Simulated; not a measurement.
Consider the silylene formation by 1,1-elimination: `NCC([SiH3])S` → `NCCS` + `[SiH2]`.

Calculated with an electronic-structure code (gas phase, PBE0-D4/def2-TZVP geometries, no zero-point term in ΔE). CCSD(T)/CBS is the MP2 limit (def2-TZVPP, def2-QZVPP) plus CCSD(T) − MP2 in def2-TZVPP, frozen cores. This one scheme is used for every species. Functionals use def2-TZVPP. B3LYP here is the variant with VWN-RPA as its local correlation; programs differ in this. HSE06 is defined as in plane-wave codes. One conformer a species, not always the lowest.

`NCC([SiH3])S`:

```xyz
14

N    -0.781    1.376    0.556
C    -0.639    0.791   -0.765
C     0.398   -0.319   -0.723
Si    0.036   -1.594    0.628
S     2.100    0.298   -0.532
H     0.044    1.919    0.782
H    -1.573    2.003    0.596
H    -1.601    0.348   -1.043
H    -0.372    1.515   -1.550
H     0.416   -0.843   -1.684
H     0.752   -2.851    0.285
H     0.517   -1.128    1.952
H    -1.424   -1.879    0.687
H     2.125    0.364    0.810
```

`NCCS`:

```xyz
11

N    -0.235    0.792    1.299
C     0.653    0.223    0.306
C    -0.051    0.104   -1.030
S    -1.485   -1.009   -1.005
H    -1.050    0.197    1.401
H     0.218    0.848    2.201
H     1.509    0.896    0.178
H     1.063   -0.764    0.577
H    -0.463    1.074   -1.316
H     0.639   -0.217   -1.812
H    -0.798   -2.144   -0.799
```

`[SiH2]`:

```xyz
3

Si   -0.190    0.541    0.421
H     1.144   -0.068    0.002
H    -0.954   -0.473   -0.424
```

```json
{"level": "PBE-D4", "ΔE (kJ/mol)": "236.0", "difference from CCSD(T)/CBS": "3.4"}
{"level": "B3LYP-D4", "ΔE (kJ/mol)": "226.7", "difference from CCSD(T)/CBS": "-5.9"}
{"level": "r2SCANh-D4", "ΔE (kJ/mol)": "251.0", "difference from CCSD(T)/CBS": "18.4"}
{"level": "ωB97X-V", "ΔE (kJ/mol)": "241.0", "difference from CCSD(T)/CBS": "8.4"}
{"level": "B2PLYP", "ΔE (kJ/mol)": "222.5", "difference from CCSD(T)/CBS": "-10.1"}
{"level": "PBE-QIDH", "ΔE (kJ/mol)": "247.3", "difference from CCSD(T)/CBS": "14.7"}
{"level": "PBE", "ΔE (kJ/mol)": "223.3", "difference from CCSD(T)/CBS": "-9.3"}
{"level": "r2SCAN", "ΔE (kJ/mol)": "247.3", "difference from CCSD(T)/CBS": "14.7"}
{"level": "r2SCANh", "ΔE (kJ/mol)": "247.4", "difference from CCSD(T)/CBS": "14.8"}
{"level": "r2SCAN0", "ΔE (kJ/mol)": "247.8", "difference from CCSD(T)/CBS": "15.2"}
{"level": "HSE06", "ΔE (kJ/mol)": "231.9", "difference from CCSD(T)/CBS": "-0.7"}
{"level": "LC-ωPBE", "ΔE (kJ/mol)": "244.8", "difference from CCSD(T)/CBS": "12.2"}
{"level": "CCSD(T)/def2-SVP", "ΔE (kJ/mol)": "220.4", "difference from CCSD(T)/CBS": "-12.2"}
{"level": "MP2/def2-TZVPP", "ΔE (kJ/mol)": "248.5", "difference from CCSD(T)/CBS": "15.9"}
{"level": "SCS-MP2/def2-QZVPP", "ΔE (kJ/mol)": "237.5", "difference from CCSD(T)/CBS": "4.9"}
{"level": "MP2/CBS(def2)", "ΔE (kJ/mol)": "255.0", "difference from CCSD(T)/CBS": "22.4"}
{"level": "CCSD(T)/CBS", "ΔE (kJ/mol)": "232.6", "difference from CCSD(T)/CBS": "0"}
```

Largest T1 diagnostic among the species: 0.014.

From PBE to PBE0 (25 % exact exchange), in def2-TZVPP and without D4, ΔE moves by +8.5 kJ/mol. The D4 term adds +20.6 kJ/mol with B3LYP and +11.2 kJ/mol with PBE0; it sums over pairs of atoms, weighted by their polarisabilities, and B3LYP, whose exchange is more repulsive, gets the larger term. Leaving LDA and LC-ωPBE aside and taking each functional with its dispersion term where it has one, the values, not all of them listed here, spread over 33.2 kJ/mol, from BLYP-D4 to r2SCAN0-D4. LDA lies +41.3 kJ/mol from PBE without D4.

CCSD(T)/CBS has its own doubt, a few kJ/mol and more with outer-core shells, so smaller differences from it don't rank the levels.

Wall-clock times of runs on species here (3 to 14 atoms): CCSD(T)/def2-QZVPP single point, 2.1 s on 2 threads; PBE-D4/def2-TZVPP single point (3 runs), 0.3 to 3.9 s each on 2 to 4 threads; CCSD(T)/def2-SVP single point (3 runs), 0.15 to 5.5 s each on 2 to 4 threads; r2SCAN0-D4/def2-TZVPP single point (3 runs), 0.5 to 5.5 s each on 2 to 4 threads; PBE0-D4/def2-TZVP relaxation (3 runs), 1.3 to 62 s each on 2 to 4 threads; CCSD(T)/def2-TZVPP single point (3 runs), 0.35 s to 7.1 min each on 2 to 4 threads. They ran on AMD EPYC 7B13 or Intel Xeon Platinum 8488C (where recorded). Some hosts were shared, so the times are rough. The program was a development build.
